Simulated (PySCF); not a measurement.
**Cm: excitation energy**

Cm [Rn] 5f7 6d1 7s2 (9D) → Cm [Rn] 5f7 6d2 7s1 (11F), as a difference of total energies. Calculation: PySCF 2.14, in ANO-RCC-VTZP (9s8p6d4f2g1h, 120 functions); the spin-free X2C one-electron Hamiltonian (Gaussian nucleus). The calculations carry no spin-orbit coupling.

```
method  excitation energy (eV)
   UHF                   0.551
  MN15                   1.832
  BP86                   1.151
```
